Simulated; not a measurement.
One molecule, several partners

C₂H₂ (SMILES C#C) beside different partners, each pair relaxed from a docking trial to one local arrangement, named by its closest contact against the van der Waals radii; a more strongly bound one may exist. Pairs that react, share a proton or have a doubtful reference are left out. Counterpoise interaction energies from the frozen fragments; negative means bound. Gas-phase electronic energies, without zero-point energy, by CCSD(T) at an estimated basis limit (MP2 extrapolated from triple and quadruple zeta, plus CCSD(T) − MP2 in triple zeta); the program, def2-TZVPPD and QZVPPD, frozen cores, on PBE0-D4/def2-TZVP (TZVPD for anions) structures. Extrapolation: Hartree–Fock as exp(−7.88 √X), correlation as X^−2.97.

| partner | closest contact, atom of C₂H₂ first (Å) | interaction energy (kcal/mol) |
| --- | --- | --- |
| H₂S | H···S 2.79 | -1.54 |
| N₂ | H···N 2.60 | -0.77 |
| Br⁻ | H···Br 2.44 | ? |
| NH₄⁺ | C···H 2.14 | -11.64 |
| HBr | C···H 2.40 | -2.59 |
| Cl⁻ | H···Cl 2.21 | -11.06 |

(1) What is the interaction energy with Br⁻? (An estimate is asked for; the value comes from the calculation.)

T1 diagnostic: at most 0.014. The filled d shells of Br are correlated in sets not built for that, so values that involve them are less sure.

For scale, one of the runs: CCSD(T)/def2-TZVPPD, 213 basis functions, launched by `dft run in.yaml --threads 2 --pin off --events-out ev --progress --plain --max-ram 5222MiB`. The run took 54 s on 2 CPU threads of an Arm Neoverse V1 (shared host), with 3.1 GiB of host memory at its peak.

Answers

(1) Computed: -9.26 kcal/mol. It counts from the two fragments frozen as in the pair.
